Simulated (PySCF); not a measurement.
Spectra and structures to be paired. Level of theory: TDDFT wB97X-D/def2-SVPD, vertical, gas phase, core orbitals frozen in the response (PySCF). Geometries: GFN2-xTB; one conformer of each isolated species. Triplets are in the Tamm–Dancoff approximation.

A. `C[SiH2]O[SiH2]CF`
B. `C#CC1=C(C=C)SC=P1`
C. `COC1=COC=P1`
D. `[C@@H](C(=O)Cl)(F)C(C)C`
E. `CC[C@@H](CF)C(=O)Cl`

Lowest singlet levels (six at most, fewer where fewer were computed) with oscillator strengths:

1. 5.00 eV (f 0.060); 5.70 eV (f 0.061); 6.04 eV (f 0.009); 6.29 eV (f 0.004); 6.59 eV (f 0.002); 6.71 eV (f 0.000); T1 3.31 eV
2. 4.21 eV (f 0.139); 4.45 eV (f 0.064); 5.13 eV (f 0.001); 5.18 eV (f 0.231); 5.41 eV (f 0.003); 5.43 eV (f 0.359); T1 2.65 eV
3. 5.04 eV (f 0.001); 6.44 eV (f 0.001); 7.00 eV (f 0.022); 7.59 eV (f 0.088); 8.17 eV (f 0.045); 8.19 eV (f 0.003); T1 4.56 eV
4. 5.06 eV (f 0.001); 6.63 eV (f 0.000); 7.05 eV (f 0.013); 7.66 eV (f 0.054); 7.82 eV (f 0.008); 8.21 eV (f 0.052); T1 4.56 eV
5. 7.16 eV (f 0.013); 7.53 eV (f 0.002); 8.04 eV (f 0.010); 8.26 eV (f 0.040); 8.33 eV (f 0.012); 8.48 eV (f 0.040); T1 6.78 eV

Problem. Which spectrum belongs to which structure?

Solution. 1 = C, 2 = B, 3 = D, 4 = E, 5 = A.
- A: S1 at 7.16 eV, HOMO→LUMO (83%); Löwdin shares by element: HOMO carbon 23% or more, oxygen 19%, fluorine 17%, silicon 15% or more (atoms not listed hold the other 26%); LUMO silicon 42%, oxygen 8%, hydrogen 8% or more (atoms not listed hold the other 42%); HOMO -10.15 and LUMO 1.68 eV.
- B: S1 at 4.21 eV, HOMO→LUMO (91%); Löwdin shares by element: HOMO carbon 60% or more (atoms not listed hold the other 40%); LUMO carbon 42% or more, sulfur 16% (atoms not listed hold the other 42%); HOMO -8.34 and LUMO -0.40 eV; point group Cs.
- C: S1 at 5.00 eV, HOMO→LUMO (94%); Löwdin shares by element: HOMO carbon 61% or more, oxygen 18% or more (atoms not listed hold the other 21%); LUMO carbon 37% or more, phosphorus 34%, oxygen 16% or more; HOMO -8.38 and LUMO 0.77 eV; point group Cs, 1 of its 6 listed states under f = 0.0005.
- D: S1 at 5.04 eV, HOMO→LUMO (95%); Löwdin shares by element: HOMO oxygen 48%, chlorine 23%, carbon 16% or more; LUMO carbon 47% or more, oxygen 31%, chlorine 14%; HOMO -10.58 and LUMO 0.35 eV.
- E: S1 at 5.06 eV, HOMO→LUMO (95%); S1 has the pattern of n→π* at C=O; HOMO -10.59 and LUMO 0.40 eV.
C and D have S1 within 0.04 eV of each other; their strongest listed levels stand at 5.70 eV (f 0.061) and 7.59 eV (f 0.088).
C and E have S1 within 0.07 eV of each other; their strongest listed levels stand at 5.70 eV (f 0.061) and 7.66 eV (f 0.054).
D and E have S1 within 0.03 eV of each other; their strongest listed levels stand at 7.59 eV (f 0.088) and 7.66 eV (f 0.054).

Timing: 5 timed runs behind this (TDDFT wB97X-D/def2-SVPD; inputs of 12 to 16 atoms) took 61 to 71 s of wall time each (median 65 s), on one thread of Arm Neoverse V1 or Arm Neoverse V2 (where recorded). Some hosts were shared with other jobs, which can slow a run.
